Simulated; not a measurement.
Values are calculated unless marked as measured or tabulated.
Species: Er. Configuration: [Kr] 4d10 4f12 5s2 5p4 6s2 6p2 (not the ground configuration).

Level of theory: Dirac Kohn-Sham, BLYP, spin-unpolarised, spherical densities, point nucleus; open shells fill j = l - 1/2 first (a radial shooting solver on a logarithmic mesh with Libxc functionals).

Energy parts (Ry):
total: -26197.1717
kinetic: 28923.3716
electron-nucleus: -64773.1962
Hartree: 10211.9704
exchange-correlation: -559.3176

Orbitals (lengths in bohr, moments of r in powers of bohr; <r^-3> diverges for s and p1/2; r(90%) holds 90 % of the orbital's charge):
orbital,occ.,eigenvalue (Ry),<r^-3>,r(90%),<r>
1s1/2,2,-4213.507,-,0.0369,0.02037
2s1/2,2,-708.1524,-,0.134,0.08588
2p1/2,2,-674.5314,-,0.118,0.07146
2p3/2,4,-607.1095,12190,0.128,0.07874
3s1/2,2,-159.2613,-,0.330,0.2249
3p1/2,2,-144.5155,-,0.323,0.2146
3p3/2,4,-130.3552,2659,0.342,0.2283
3d3/2,4,-105.1464,452.7,0.314,0.2012
3d5/2,6,-102.0511,395.7,0.319,0.2055
4s1/2,2,-32.06855,-,0.731,0.5083
4p1/2,2,-26.18015,-,0.754,0.5175
4p3/2,4,-22.99742,597.7,0.800,0.5491
4d3/2,4,-13.31210,87.01,0.870,0.5781
4d5/2,6,-12.73466,74.69,0.887,0.5893
5s1/2,2,-4.62640,-,1.77,1.233
5p1/2,2,-2.99279,-,2.01,1.374
5p3/2,2,-2.56398,79.50,2.15,1.471
4f5/2,6,-1.10442,11.09,1.35,0.7851
4f7/2,6,-1.02309,10.59,1.38,0.7997
5d3/2,0,-0.52233,5.375,3.44,2.207
6s1/2,2,-0.51333,-,4.83,3.314
5d5/2,0,-0.48767,4.520,3.54,2.267
6p1/2,2,-0.22311,-,6.33,4.238
6p3/2,0,-0.18417,7.152,6.85,4.582

The highest occupied level is 6p1/2 at -3.036 eV. The configuration is held as typed, so some empty levels lie below it. The density falls to 0.001 e/bohr^3 at r = 5.52 bohr.

Timing: the calculation behind this needed 0.21 s of wall time on one thread (processor not recorded).
